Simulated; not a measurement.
Exchange energies: the exact (Fock) value of the Kohn-Sham orbitals and density-functional approximations, in hartree. Species: Rh4+ [Kr] 4d5; Ac48+ [Kr] 4d5; Ru14+ [Ar] 3d10 4s2; Sb [Kr] 4d10 5s2 5p3; Xe [Xe]. Method: non-relativistic Kohn-Sham, r2SCAN, spin-polarised, spherical densities, point nucleus; meta-GGA in the generalised Kohn-Sham scheme; computed with a radial shooting solver on a logarithmic mesh with Libxc functionals. Every spin shell is full or empty, so the densities are truly spherical. Functionals are evaluated on that one density, not self-consistently.

functional      Rh4+     Ac48+     Ru14+        Sb        Xe
exact       -132.667  -315.317  -119.485  -163.795  -179.064
LDA          -125.81   -301.02   -112.97   -155.87   -170.57
PBEsol       -129.45   -308.68   -116.48   -160.07   -175.05
AM05         -126.32   -302.14   -113.53   -156.40   -171.12
SOGGA        -129.43   -308.62   -116.46   -160.05   -175.03
EV93         -132.33   -314.43   -119.46   -163.26   -178.37
revTPSS      -131.42   -312.35   -118.39   -162.26   -177.35
Tao-Mo       -131.58   -312.68   -118.54   -162.44   -177.55
MVS          -132.73   -315.31   -119.45   -163.92   -179.17

Time and hardware: 5 timed runs behind this took 0.22 to 0.3 s of wall time each (median 0.26 s), on one thread (processor not recorded).
